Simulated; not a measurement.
A set of 12 reactions (ligand exchange), with CCSD(T)/CBS values in kJ/mol:

```tsv
reaction	ΔE
`[SiH3][Si]1(Cl)C=C1` + `[AlH2][SH]` → `[AlH2][S][SiH3]` + `Cl[SiH]1C=C1`	-52.4
`OC(F)(F)N[SiH3]` + `BN[SiH2]C` → `BN([SiH3])[SiH2]C` + `NC(O)(F)F`	4.1
`[CH3][Sn][CH3]` + H–F → `[CH3][Sn][F]` + CH₄	-135.6
`[CH3][Sn]([OH])([F])[Cl]` + H–F → `[CH3][Sn]([F])([F])[Cl]` + H₂O	-25.0
`C[O][Ga]([Br])[O][SiH3]` + `O[Si](O)(F)O[SiH3]` → `O[Si](F)(O[SiH3])O[SiH3]` + `C[O][Ga]([OH])[Br]`	-5.6
`[OH][Ta]([OH])([F])=[S]` + NH₃ → `[NH2][Ta]([OH])([OH])=[S]` + H–F	74.8
`[CH3][AlH][O][SiH2][GaH2]` + `C=N` → `C=[N][GaH2]` + `[CH3][AlH][O][SiH3]`	-25.9
`[CH3][SbH][OH]` + `N[SiH3]` → `[OH][SbH][NH][SiH3]` + CH₄	-41.5
`CB[SiH](C)F` + `O[SiH](O)F` → `CBO[SiH](O)F` + `C[SiH2]F`	-166.3
`C[SiH](O)[Si](O)(O)O` + `[OH][AlH2]` → `O[Si](O)(O)[O][AlH2]` + `C[SiH2]O`	-158.2
`B[Si](O)([SiH3])Cl` + `OB[SiH2][AlH2]` → `BOB[SiH2][AlH2]` + `O[SiH]([SiH3])Cl`	-145.8
`C[SiH2]B(F)F` + `CNC` → `CN(C)B(F)F` + `C[SiH3]`	-146.6
```

Isolated molecules relaxed with PBE0-D4/def2-TZVP; ΔE leaves out vibrations. CBS: MP2 limit from def2 TZ/QZ plus the TZ coupled-cluster correction, frozen cores. This one scheme is used for every species. DFT in def2-TZVPP. B3LYP here is the variant with VWN-RPA as its local correlation; programs differ in this. def2 core potentials past Kr. For Br, Ga, Sb, Sn, Ta outer-core shells are correlated without core-valence functions, which leaves a few kJ/mol of doubt a bond. Scalar relativity is left out up to krypton. One conformer a species, not always the lowest. Close contacts that the SMILES don't draw, and that count in the energies: Cl···B 2.33 Å in `B[Si](O)([SiH3])Cl`.

Task: Give the mean, mean absolute and largest difference (level minus CCSD(T)/CBS, kJ/mol) for: r2SCAN-D4, PBE0-D4, B3LYP-D4, ωB97X-V, ωB97M-V, B2PLYP, PBE, PBE0, B3LYP, MP2/def2-TZVPP, CCSD/def2-TZVPP, CCSD(T)/def2-TZVPP, SCS-MP2/def2-QZVPP, CCSD/CBS(def2). (An estimate is asked.)

Result: the program gave:
| level | mean | mean absolute | largest |
| --- | --- | --- | --- |
| r2SCAN-D4 | 1.2 | 5.4 | 17.3 |
| PBE0-D4 | 5.9 | 6.4 | 18.6 |
| B3LYP-D4 | -0.5 | 5.3 | -14.2 |
| ωB97X-V | 1.2 | 4.3 | 15.2 |
| ωB97M-V | 0.0 | 3.3 | 12.1 |
| B2PLYP | -1.9 | 5.3 | -13.3 |
| PBE | 8.8 | 11.8 | 31.5 |
| PBE0 | 5.8 | 7.2 | 15.4 |
| B3LYP | -0.6 | 7.5 | -21.3 |
| MP2/def2-TZVPP | -1.9 | 4.8 | -10.4 |
| CCSD/def2-TZVPP | -0.3 | 2.9 | -8.0 |
| CCSD(T)/def2-TZVPP | 0.9 | 2.3 | 6.5 |
| SCS-MP2/def2-QZVPP | -4.2 | 4.8 | -9.9 |
| CCSD/CBS(def2) | -1.2 | 2.1 | -7.0 |

The largest T1 diagnostic in the set is 0.020, for `[OH][Ta]([OH])([F])=[S]` (customary mark 0.02).

CCSD(T)/CBS is a level of theory with its own doubt, and the functionals carry their triple-zeta basis error, so these figures describe this set and don't rank the functionals.

Wall times of runs on species here (2 to 15 atoms): PBE0-D4/def2-TZVPP single point (45 runs), 0.15 to 11 s each on 2 to 4 threads, plus one NVIDIA H100 GPU for 5 of the runs; B97M-V/def2-TZVPP single point (37 runs), 0.45 to 21 s each on 2 to 4 threads, plus one NVIDIA H100 GPU for 3 of the runs; MP2/def2-QZVPP single point (33 runs), 2.4 to 64 s each on 2 to 4 threads, plus one NVIDIA H100 GPU for 8 of the runs; PBE0-D4/def2-TZVP vibrational analysis (35 runs), 0.8 s to 9.2 min each on 2 to 4 threads, plus one NVIDIA H100 GPU for 4 of the runs. They ran on various AMD EPYC, Arm Neoverse and Intel Xeon processors (where recorded). Some hosts and some GPUs were shared with other jobs. The program was a development build.
